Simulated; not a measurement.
Stepwise reaction of `C[CH](C)[Ga]([OH])[OH]` with hydrogen sulfide, as a gas-phase model of exchange steps in deposition or etching. ΔE in kJ/mol.

Gas-phase electronic energies from the program, PBE0-D4/def2-TZVP geometries. CCSD(T)/CBS adds triple-zeta CCSD(T) − MP2 to the extrapolated MP2 energy (def2 sets, frozen cores). This one scheme is used for every species. DFT in def2-TZVPP. B3LYP here is the variant with VWN-RPA as its local correlation; programs differ in this. For Ga outer-core shells are correlated without core-valence functions, which leaves a few kJ/mol of doubt a bond. Scalar relativity is left out up to krypton. Each species was taken in one conformer, which may not be the lowest.

| step | reaction | PBE-D4 | B3LYP-D4 | ωB97M-V | CCSD(T)/CBS |
| --- | --- | --- | --- | --- | --- |
| 2 | `C[CH](C)[Ga]([OH])[SH]` + H₂S → `C[CH](C)[Ga]([SH])[SH]` + H₂O | -40.3 | -35.8 | -34.8 | -38.6 |

Task: Give the row of step 1, `C[CH](C)[Ga]([OH])[OH]` + H₂S → `C[CH](C)[Ga]([OH])[SH]` + H₂O. (Best estimate.)

Result: the program gave:
```json
{"step": "1", "reaction": "`C[CH](C)[Ga]([OH])[OH]` + H₂S → `C[CH](C)[Ga]([OH])[SH]` + H₂O", "PBE-D4": "-35.7", "B3LYP-D4": "-30.5", "ωB97M-V": "-30.4", "CCSD(T)/CBS": "-33.4"}
```

Task: By hand: ΔE of the 2 steps together at CCSD(T)/CBS.

Result: (-33.4) + (-38.6) = -72.0 kJ/mol, or -36.0 kJ/mol a step.

In ΔE each step is lower than the one before. All are downhill at CCSD(T)/CBS. PBE-D4 differs from CCSD(T)/CBS by -2.3 to -1.7 kJ/mol a step. Isolated molecules leave out the surface, adducts and barriers. Largest T1 diagnostic: 0.013.

Wall times of runs on species here (3 to 15 atoms): B97M-V/def2-TZVPP single point (3 runs), 0.55 to 3 s each on 2 threads, plus one NVIDIA H100 GPU for one of the runs; PBE0-D4/def2-TZVP relaxation (5 runs), 0.6 to 91 s each on 2 threads, plus one NVIDIA H100 GPU for 3 of the runs. The processor was AMD EPYC 7R13 (where recorded). Some hosts and some GPUs were shared with other jobs. The program was a development build.
